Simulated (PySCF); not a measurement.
**Static response to an electric field**

Compound: Ga(OMe2)Et3, C8H21GaO.
Structure used (PBE0-D3(BJ)/def2-SVP), in Å, numbered top down from 1:
```xyz
31
C8H21GaO angstrom
Ga     0.105   -0.130   -0.559
O      0.037   -0.177    1.642
C      0.921   -1.033    2.329
C     -1.185    0.035    2.308
H      1.849   -1.086    1.746
H      0.493   -2.045    2.432
H      1.143   -0.628    3.331
H     -1.726   -0.916    2.458
H     -1.009    0.511    3.288
H     -1.790    0.703    1.684
C      2.091   -0.003   -0.755
C      2.494    0.471   -2.151
H      2.567   -0.977   -0.542
H      2.480    0.702    0.002
H      3.587    0.566   -2.274
H      2.147   -0.222   -2.936
H      2.060    1.457   -2.388
C     -0.902    1.576   -0.805
C     -0.247    2.784   -0.143
H     -1.952    1.470   -0.478
H     -0.970    1.739   -1.897
H     -0.784    3.729   -0.334
H     -0.184    2.667    0.953
H      0.788    2.925   -0.495
C     -0.796   -1.873   -0.929
C     -2.319   -1.865   -0.843
H     -0.373   -2.643   -0.259
H     -0.479   -2.183   -1.942
H     -2.772   -2.841   -1.092
H     -2.674   -1.603    0.168
H     -2.761   -1.122   -1.526
```

Level: PBE0/def2-SVPD (PySCF), static field, nuclei fixed, core orbitals frozen in the response. The polarisability tensor in these axes (au):

```
x   137.58   3.79  -4.44
y     3.79 135.31  -1.26
z    -4.44  -1.26 129.50
```

Problem. Give the principal values, the mean and the anisotropy Δα = √{½[(α1 − α2)² + (α2 − α3)² + (α1 − α3)²]}.

Solution. Principal values 127.51, 132.94 and 141.93 au; mean 134.13 au = 19.88 Å³ = 22.11 × 10⁻⁴⁰ C²·m²/J; Δα = 12.62 au (9 % of the mean).

Problem. What is the dipole moment, and where does it point?

Solution. (-0.29, -0.80, 3.57) D, 3.68 D in size, pointing from the negative to the positive side. Measured along this direction, the outermost atoms are H16 at the negative end and H7 at the positive end.

Problem. In TDDFT the mean static polarisability is Σ f/ω² over all singlet excitations (ω in hartree). How much of it do the 15 lowest give? Their energies (eV) and oscillator strengths: 5.60, 0.0068; 5.66, 0.0138; 5.96, 0.0021; 6.00, 0.0016; 6.38, 0.0095; 6.39, 0.0035; 6.42, 0.0046; 6.43, 0.0053; 6.51, 0.0196; 6.60, 0.0034; 6.96, 0.0171; 6.96, 0.0080; 7.14, 0.0037; 7.18, 0.0032; 7.31, 0.0140.

Solution. They add up to 2.05 au, 1.5 % of the 134.13 au; the largest single term is 0.34 au, from the state at 6.51 eV. Terms in order: 0.16, 0.32, 0.04, 0.03, 0.17, 0.06, 0.08, 0.10, 0.34, 0.06, 0.26, 0.12, 0.05, 0.05, 0.19 au. Higher excitations give the rest. The strengths listed sum to 0.116.

Problem. Give the principal axes and the span of the nuclei along them.

Solution. Largest value along (0.79, 0.52, -0.33), where the nuclei span 7.17 Å; middle along (-0.45, 0.86, 0.26), 5.62 Å; least along (0.42, -0.06, 0.90), 6.01 Å. The strongest response lies along the longest span, while the other two are in reverse order.

Problem. Refractivity n − 1 of an ideal gas of it at 500 K and 1 atm, from the electronic α?

Solution. N = p/kT = 1.4678 × 10¹⁹ cm⁻³, so n − 1 = 2π × N × 19.88 × 10⁻²⁴ cm³ = 1833 × 10⁻⁶ at long wavelengths, for an ideal gas.

Problem. What molar refraction does this α imply?

Solution. Lorentz–Lorenz: R = (4π/3)N_A α = 2.5225 cm³/(mol·Å³) × 19.88 Å³ = 50.1 cm³/mol, in the limit of long wavelengths.

Problem. How large is μ²/3kT at 400 K beside α?

Solution. In Gaussian units μ²/3kT = 81.52 Å³ against 19.88 Å³, a ratio of 4.10; the Debye molar polarisation (4π/3)N_A(α + μ²/3kT) is 255.8 cm³/mol, leaving out the vibrational part.

Geometry: PBE0-D3(BJ)/def2-SVP, one conformer, isolated molecule. The calculation is non-relativistic, for gallium too.

The TDDFT PBE0/def2-SVPD run behind this (31 atoms in its input) took 1.8 min of wall time on 2 threads of Intel Xeon 6975P-C, with a peak memory of 2.9 GiB. The host was shared with other jobs, which can slow a run.
